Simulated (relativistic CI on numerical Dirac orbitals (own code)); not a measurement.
# Level scheme of Hs8+

Method of calculation: Dirac-Coulomb-Breit CI, KLI orbitals optimised for each configuration, a model potential for QED, unscaled Slater integrals (own radial code, finite nucleus).

Configurations in the expansion (outside the closed core [Xe] 4f14 5d10): 5f14.6s2.6p6, 5f14.6s2.6p5.6d, 5f13.6s2.6p6.6d, 5f14.6s2.6p5.6f, 5f13.6s2.6p6.7s, 5f14.6s2.6p5.7s, 5f13.6s2.6p6.5g, 5f14.6s.6p6.6d, 5f14.6s2.6p5.6g, 5f13.6s2.6p6.7p, 5f14.6s2.6p5.7p, 5f13.6s2.6p6.6f, 5f14.6s.6p6.6f, 5f13.6s2.6p6.7d, 5f13.6s2.6p6.8s, 5f14.6s2.6p5.7d, 5f14.6s2.6p5.8s, 5f14.6p6.6d2, 5f14.6p5.6d3, 5f13.6p6.6d3, 5f14.6p5.6d2.6f, 5f13.6p6.6d2.7s, 5f14.6p5.6d2.7s, 5f13.6p6.5g.6d2. Double excitations out of closed p, d and f shells are left out; levels of such configurations are missing from the list, as are those of other unlisted configurations, and high levels can miss mixing partners. These lack a partner that the ground configuration has and come out too high: 5f14.6s2.6p5.6g, 5f13.6s2.6p6.7p, 5f14.6s2.6p5.7p, 5f13.6s2.6p6.6f, 5f13.6s2.6p6.7d.

```tsv
No.	Configuration	Term	J	E (cm⁻¹)	%	Next component (%)
1	5f14.6s2.6p6	1S	0	0	100	
2	5f14.6s2.6p5.6d	3P°	0	315114	99	1 5f13.6s2.6p6.6d 3P°
3	5f14.6s2.6p5.6d	3P°	1	324751	77	21 3D°
4	5f14.6s2.6p5.6d	3F°	3	334861	57	32 1F°
5	5f14.6s2.6p5.6d	3D°	2	337507	55	20 3P°
6	5f14.6s2.6p5.6d	3F°	4	350203	97	3 5f13.6s2.6p6.6d 3F°
7	5f14.6s2.6p5.6d	1D°	2	356262	53	30 3P°
8	5f14.6s2.6p5.6d	3D°	3	370381	63	32 1F°
9	5f13.6s2.6p6.6d	3P°	2	374176	67	19 3D°
10	5f13.6s2.6p6.6d	3H°	5	379834	53	41 1H°
11	5f13.6s2.6p6.6d	3D°	3	386750	42	40 3F°
12	5f14.6s2.6p5.6d	1P°	1	388860	37	30 5f13.6s2.6p6.6d 1P°
13	5f13.6s2.6p6.6d	3G°	4	389322	43	25 3F°
14	5f13.6s2.6p6.6d	3H°	6	403636	100	
15	5f13.6s2.6p6.6d	3P°	1	406341	65	29 3D°
16	5f13.6s2.6p6.6d	1D°	2	406727	46	22 3D°
17	5f13.6s2.6p6.6d	3H°	4	412362	50	45 3F°
18	5f13.6s2.6p6.6d	3D°	3	413629	46	34 1F°
19	5f13.6s2.6p6.6d	3G°	5	415417	83	17 1H°
20	5f13.6s2.6p6.6d	1G°	4	416298	43	36 3H°
21	5f13.6s2.6p6.6d	3F°	2	418953	47	43 1D°
22	5f13.6s2.6p6.6d	3G°	3	426617	62	35 1F°
23	5f13.6s2.6p6.6d	3P°	0	430837	99	1 5f14.6s2.6p5.6d 3P°
24	5f14.6s2.6p5.7s	3P°	2	436068	95	2 5f13.6s2.6p6.6d 3F°
25	5f14.6s2.6p5.7s	1P°	1	436711	43	23 5f13.6s2.6p6.6d 1P°
26	5f13.6s2.6p6.6d	3D°	1	439559	66	25 3P°
27	5f13.6s2.6p6.6d	3H°	5	442018	47	43 1H°
28	5f13.6s2.6p6.6d	3D°	2	444890	48	35 3F°
29	5f13.6s2.6p6.6d	3F°	3	449268	46	25 3G°
30	5f13.6s2.6p6.6d	3G°	4	451109	54	33 1G°
```

Energies count from the lowest computed level; ° marks odd parity.

The mean weight of the leading LS term, summed over parents, in these 30 levels is 63 %, and that of the leading jj configuration (from the same eigenvectors) 89 %, so jj coupling describes them better and the LS labels are nominal.

At this charge configurations can still be misplaced by up to about 7 % of their energy. Levels and lines within the n = 5 or 6 shells can be off by up to 10 % or somewhat more, and those that change n by about 2 %, since core polarisation is missing. Levels that differ in their count of f electrons can be misplaced by several ten thousand cm⁻¹, since the correlation energy of f electrons is missing or only estimated; rates across such gaps can be off by orders of magnitude.

LS names give the leading component of a level, which can be under half, so a name can repeat, a term be missing and a line seem to break the LS rules.

The calculation behind this needed 3.8 s of wall time on one thread of Intel Xeon 6975P-C (Granite Rapids). The host was shared with other jobs, which can slow a run.
